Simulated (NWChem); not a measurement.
|  | SMILES | formula | geometry optimised at |
|---|---|---|---|
| A | IB(I)I | BI3 | PBE0/def2-SVP |
| B | C([Si@@H](C)O)=O | C2H6O2Si | PBE0/def2-SVP |
| C | CC(=O)O[SiH3] | C2H6O2Si | PBE0/def2-SVP |
| D | BOCC | C2H7BO | PBE0/def2-SVP |

Rank by dipole moment, lowest first, as NWChem gives it at TPSSh/def2-SVP; def2 core potentials past Kr. Flexible species stand in one conformer each, which need not be the lowest.

A (0.00 D), C (1.61 D), D (1.92 D), B (2.24 D)
